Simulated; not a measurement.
Coulomb parameter of the 6d shell of neutral darmstadtium in the model configuration [Rn] 5f14 6d9 7s1, as a second difference U = [E(n + 0.5) + E(n - 0.5) - 2 E(n)] / (0.5)^2 with all orbitals relaxed. "Bare": the charge of the atom changes with n. "Screened": the 7s shell takes up the change at fixed total charge, which measures U(6d,6d) + U(7s,7s) - 2 U(6d,7s). All-electron calculation, scalar-relativistic Kohn-Sham, SCAN, spin-unpolarised, spherical densities, finite nucleus; meta-GGA in the generalised Kohn-Sham scheme; Fermi nuclear charge, rms radius 6.05 fm (estimated from 0.836 A^(1/3) + 0.57 fm). Program: a radial shooting solver on a logarithmic mesh with Libxc functionals.

case                   configuration  E - E(n) (eV)
start              [Rn] 5f14 6d9 7s1          0.000
bare +0.5        [Rn] 5f14 6d9.5 7s1         -1.901
bare -0.5        [Rn] 5f14 6d8.5 7s1          4.082
screened +0.5  [Rn] 5f14 6d9.5 7s0.5          1.300
screened -0.5  [Rn] 5f14 6d8.5 7s1.5         -1.210

U(bare) = 8.723 eV, U(screened by 7s) = 0.363 eV, against the Slater integral F0(6d,6d) = 12.782 eV with frozen orbitals. The step up makes a negative ion, whose loosely bound charge lowers the bare value.

Timing: 5 timed runs behind this took 0.13 to 0.14 s of wall time each (median 0.14 s), on one thread (processor not recorded).
